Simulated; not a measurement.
Kinetic energies: the exact non-interacting value of the Kohn-Sham orbitals and orbital-free approximations, in hartree. Species: Se4+ [Ar] 3d10 4s2; Lr3+ [Rn] 5f14. All-electron calculation, non-relativistic Kohn-Sham, PBE, spin-polarised, spherical densities, point nucleus. Program: a radial shooting solver on a logarithmic mesh with Libxc functionals. Every spin shell is full or empty, so the densities are truly spherical. Functionals are evaluated on that one density, not self-consistently.

| functional | Se4+ | Lr3+ |
|---|---|---|
| exact | 2395.98 | 33555.6 |
| Thomas-Fermi | 2251.5 | 32132 |
| von Weizsacker | 1135.8 | 10907 |
| TF + vW/9 | 2377.7 | 33344 |
| TF + vW/5 | 2478.7 | 34314 |
| APBEK | 2397.8 | 33575 |
| revAPBEK | 2403.2 | 33615 |
| Thakkar | 2384.1 | 33275 |
| Pearson | 2368.7 | 33302 |
| LKT | 2931.7 | 38415 |
| PG1 | 2819.8 | 37335 |
| DePristo-Kress | 2393.4 | 33491 |

Run times: of two timed runs behind this, the shorter took 0.16 s of wall time and the longer 0.32 s, on one thread (processor not recorded).
